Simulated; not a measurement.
Ra I, configuration [Hg] 6p5.75 7s2 7p0.25 (fractional occupations, a model configuration). Calculated with a radial shooting solver on a logarithmic mesh with Libxc functionals: Dirac Kohn-Sham, Wu-Cohen GGA, spin-unpolarised, spherical densities, point nucleus; open shells fill j = l - 1/2 first.

Spin-orbit splittings of the eigenvalues, e(l+1/2) - e(l-1/2), with zeta = 2 splitting/(2l+1) and mean radii in bohr:

shell  occ.  splitting (eV)  zeta (eV)  <r> j=l-1/2  <r> j=l+1/2
2p        6            3077       2051      0.04920      0.05890
3p        6           700.4      466.9       0.1480       0.1656
3d       10           145.2      58.06       0.1431       0.1484
4p        6           178.3      118.9       0.3430       0.3786
4d       10           33.10      13.24       0.3779       0.3889
4f       14           8.230      2.351       0.3851       0.3907
5p        6           39.18      26.12       0.7679       0.8494
5d       10           5.555      2.222       0.9792        1.010
6p     5.75           5.736      3.824        1.906        2.161
6d        0          0.2737     0.1095        3.865        4.091
7p     0.25          0.4454     0.2969        5.961        6.804

Run time: the calculation behind this took 0.21 s (wall time) on one thread (processor not recorded).
